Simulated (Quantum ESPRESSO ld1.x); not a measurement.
Fm17+, 83 electrons, occupied as [Hg] 5f3.

Calculated with ld1.x of Quantum ESPRESSO 7.5: Dirac Kohn-Sham, PBEsol, spin-unpolarised, spherical densities, point nucleus; open shells are shared between the two j in proportion to 2j + 1.

Energy parts (Ry):
part                      energy
total                  -69653.27
kinetic                 90389.72
electron-nucleus      -182397.29
Hartree                 23432.28
exchange-correlation    -1077.98

Orbitals (lengths in bohr, moments of r in powers of bohr; r(max) is where P^2 peaks):
orbital     occ.  eigenvalue (Ry)   <1/r>  r(max)  small-component weight
1s1/2          2         -10501.4   144.9  0.0069                1.56e-01
2s1/2          2         -2047.24   37.34   0.042                3.74e-02
2p1/2          2         -1978.92   37.15   0.030                3.75e-02
2p3/2          4         -1548.72   25.11   0.040                3.05e-02
3s1/2          2         -549.457   13.41   0.120                1.30e-02
3p1/2          2         -518.644   13.27   0.111                1.29e-02
3p3/2          4         -417.326   10.07   0.130                1.08e-02
3d3/2          4         -370.659   9.976   0.100                1.07e-02
3d5/2          6         -351.231   9.396   0.105                1.03e-02
4s1/2          2         -165.353   5.750   0.268                4.88e-03
4p1/2          2         -151.192   5.627   0.262                4.77e-03
4p3/2          4         -123.593   4.531   0.300                3.97e-03
4d3/2          4         -101.749   4.361   0.286                3.75e-03
4d5/2          6         -96.8509   4.156   0.297                3.57e-03
4f5/2          6         -68.1031   3.922   0.247                3.23e-03
4f7/2          8         -66.7364   3.845   0.251                3.16e-03
5s1/2          2         -57.1855   2.641   0.542                1.74e-03
5p1/2          2         -51.2937   2.531   0.550                1.64e-03
5p3/2          4         -43.8214   2.127   0.621                1.36e-03
5d3/2          4         -35.1441   1.944   0.651                1.17e-03
5d5/2          6         -33.9587   1.870   0.672                1.12e-03
5f5/2    1.28571         -23.7505   1.573   0.746                8.28e-04
5f7/2    1.71429         -23.4971   1.550   0.752                8.11e-04
6s1/2          2         -25.9835   1.325    1.04                6.46e-04
6p1/2          0         -23.6535   1.256    1.09                5.98e-04
6p3/2          0         -21.3481   1.107    1.21                5.20e-04
7s1/2          0         -15.0641  0.7931    1.80                3.23e-04

The highest occupied level is 5f7/2 at -319.69 eV. The configuration is held as typed, so some empty levels lie below it. Summed over all electrons, <r^2> = 17.52 bohr^2, which gives a Langevin (diamagnetic) susceptibility term of -13.9 x 10^-6 cm^3/mol. The density falls to 0.001 e/bohr^3 at r = 2.06 bohr.

The calculation behind this took 1.1 s of wall time on one thread (processor not recorded).
